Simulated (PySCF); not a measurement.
Ga(F)(OH)2(OH2) (FGaH₄O₃), SMILES O.[OH][Ga]([OH])[F] (of its parts, which are bonded in the computed structure), neutral, multiplicity 1.

Geometry: PBE-D3(BJ)/def2-SVP. The structure was generated by enumeration; whether it is a known compound was not checked. The values are those of a single conformer.

All values below come from PBE-D3(BJ)/def2-SVP run with PySCF.

Frequencies are harmonic and unscaled.

Task: List the normal modes with their intensities. (The exact figures need the calculation; the answer reports its results.)

Result: 
| mode | ν (cm⁻¹) | IR (km/mol) | moving atoms (share of kinetic energy) |
|---|---|---|---|
| 1 | 74 | 0.4 | O 43 %, F 29 %, H 18 %, Ga 11 % |
| 2 | 128 | 4.6 | O 80 %, H 9 % |
| 3 | 158 | 28.0 | O 53 %, H 18 %, F 18 %, Ga 12 % |
| 4 | 174 | 21.5 | O 40 %, F 33 %, Ga 19 %, H 8 % |
| 5 | 222 | 66.0 | O 47 %, Ga 26 %, F 15 %, H 12 % |
| 6 | 240 | 91.8 | H 82 %, O 15 % |
| 7 | 254 | 47.7 | H 89 % |
| 8 | 319 | 39.9 | O 71 %, Ga 16 %, H 12 % |
| 9 | 407 | 71.9 | H 91 %, O 8 % |
| 10 | 602 | 109.7 | H 62 %, F 24 %, O 14 % |
| 11 | 611 | 59.3 | O 65 %, F 20 %, H 14 % |
| 12 | 672 | 138.8 | O 45 %, F 26 %, Ga 21 % |
| 13 | 703 | 70.5 | O 53 %, Ga 25 %, F 13 %, H 9 % |
| 14 | 775 | 166.9 | H 82 %, O 15 % |
| 15 | 808 | 85.6 | H 94 % |
| 16 | 844 | 124.1 | H 90 % |
| 17 | 1568 | 56.7 | H 93 % |
| 18 | 3437 | 133.1 | H 95 % |
| 19 | 3676 | 113.8 | H 94 % |
| 20 | 3736 | 49.8 | H 94 % |
| 21 | 3754 | 48.1 | H 94 % |
